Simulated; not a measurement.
Values are calculated unless marked as measured or tabulated.
Q: The mean radii <r> (bohr) of the occupied orbitals of an atom or ion are listed with their occupations. Code: a radial shooting solver on a logarithmic mesh with Libxc functionals. Model: scalar-relativistic Kohn-Sham, PBE, spin-polarised, spherical densities, finite nucleus; Fermi nuclear charge, rms radius of each element as measured or else 0.836 A^(1/3) + 0.57 fm.

| orbital | occ. | <r> |
|---|---|---|
| 1s down | 1 | 0.01124 |
| 1s up | 1 | 0.01124 |
| 2s up | 1 | 0.04712 |
| 2s down | 1 | 0.04712 |
| 2p up | 3 | 0.04576 |
| 2p down | 3 | 0.04576 |
| 3s up | 1 | 0.1222 |
| 3s down | 1 | 0.1222 |
| 3p up | 3 | 0.1295 |
| 3p down | 3 | 0.1295 |
| 3d up | 5 | 0.1187 |
| 3d down | 5 | 0.1187 |
| 4s up | 1 | 0.2615 |
| 4s down | 1 | 0.2615 |
| 4p up | 3 | 0.2876 |
| 4p down | 3 | 0.2876 |
| 4d up | 5 | 0.2969 |
| 4d down | 5 | 0.2969 |
| 4f up | 7 | 0.2850 |
| 4f down | 7 | 0.2850 |
| 5s up | 1 | 0.5253 |
| 5s down | 1 | 0.5253 |
| 5p up | 3 | 0.5998 |
| 5p down | 3 | 0.5998 |
| 5d up | 5 | 0.6881 |
| 5d down | 5 | 0.6881 |
| 6s up | 1 | 1.141 |
| 6s down | 1 | 1.139 |
| 6p up | 3 | 1.455 |
| 6p down | 3 | 1.450 |
| 5f up | 7 | 0.9410 |
| 5f down | 7 | 0.9380 |
| 7s up | 1 | 3.016 |
| 7s down | 1 | 3.046 |
| 6d up | 1 | 2.439 |

Name the element and its charge. Open shells, if any, are filled with parallel spins first.

A: Z = 104, rutherfordium, charge +1: Rf+ in [Rn] 5f14 6d1 7s2. The 1s radius gives Z: for a bare nucleus <r> = (2 gamma + 1)/(2Z) with gamma = sqrt(1 - (Z/c)^2), 0.01107 bohr for Z = 104, and screening makes it slightly larger (0.01124 here). The occupations add up to 103, and the charge is Z minus that.

Timing: the calculation behind this needed 0.37 s on one thread (processor not recorded).
